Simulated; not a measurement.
A nudged elastic band was laid between two geometries of C$_{3}$H$_{8}$GeO (13 atoms, charge 0, multiplicity 1).

The calculation used an electronic-structure code, RKS B3LYP-D4/def2-SVP.

```
movable images  : 9
climbing image  : yes
spring          : 5.0 eV/Å²
optimiser       : quadratic models (default)
start path      : through a guess of the saddle point
force threshold : 0.03 eV/Å
iteration limit : 43
end points      : relaxed
```

Image 0:

```xyz
13
Properties=species:S:1:pos:R:3
C -1.502 -0.263 -0.072
C -0.002 -0.057 -0.134
C 0.822 -1.261 0.277
O 0.448 0.576 -1.319
Ge 0.728 1.732 0.119
H -1.824 -0.584 0.930
H -1.783 -1.051 -0.795
H -2.049 0.649 -0.349
H 0.558 -1.606 1.288
H 1.900 -1.046 0.243
H 0.626 -2.086 -0.433
H 2.233 1.972 0.307
H -0.135 2.990 -0.049
```

Image 10:

```xyz
13
Properties=species:S:1:pos:R:3
C -1.507 -0.233 0.072
C -0.015 -0.064 -0.131
C 0.821 -1.265 0.263
O 0.340 0.506 -1.377
Ge 0.767 1.719 -0.025
H -1.746 -0.501 1.112
H -1.865 -1.047 -0.585
H -2.060 0.678 -0.199
H 0.548 -2.116 -0.388
H 0.640 -1.558 1.308
H 1.895 -1.075 0.125
H 2.287 1.934 0.018
H -0.085 2.987 -0.178
```

Q: What changes between the two ends?

A: No bond is made or broken. The dihedral Ge5–C2–C3–H10 goes from -27 to 96°. The two ends are copies of one structure, up to a mirror image or an exchange of like atoms.

Q: Give the energies along the band, and the barrier.

A: The forces met the threshold. The highest image is number 5 of 0 to 10, 0.132 eV above the ends, which have the same energy within 2 meV. A vibrational analysis at the climbing image gives one clearly imaginary mode, 226i cm⁻¹: a first-order saddle point.

```tsv
image	path coordinate (Å)	energy (eV)	dihedral Ge5–C2–C3–H10 (°)
0	0.00	0.000	-27
1	0.36	0.012	-15
2	0.72	0.043	-3
3	1.07	0.084	10
4	1.43	0.119	22
5	1.79	0.132	35
6	2.14	0.119	47
7	2.50	0.085	59
8	2.85	0.044	71
9	3.21	0.012	83
10	3.56	0.000	96
```

Q: What is the geometry of the highest image?

A: 
```xyz
13
Properties=species:S:1:pos:R:3
C -1.510 -0.233 0.030
C -0.013 -0.063 -0.129
C 0.826 -1.278 0.276
O 0.372 0.522 -1.365
Ge 0.746 1.728 0.002
H -1.776 -0.506 1.063
H -1.850 -1.045 -0.639
H -2.057 0.680 -0.250
H 0.185 -2.129 0.558
H 1.506 -1.082 1.118
H 1.436 -1.576 -0.591
H 2.262 1.951 0.102
H -0.106 2.997 -0.160
```

Q: What are the harmonic wavenumbers there?

A: 226i, 200, 244, 288, 350, 368, 396, 499, 589, 606, 640, 820, 856, 954, 979, 981, 1114, 1214, 1231, 1379, 1390, 1453, 1454, 1458, 1463, 2127, 2152, 3010, 3032, 3094, 3113, 3127, 3129 cm⁻¹.

Run time: 2.9 min on 2 threads of Intel(R) Xeon(R) Platinum 8488C (Sapphire Rapids) (shared host), peak memory 0.35 GiB.
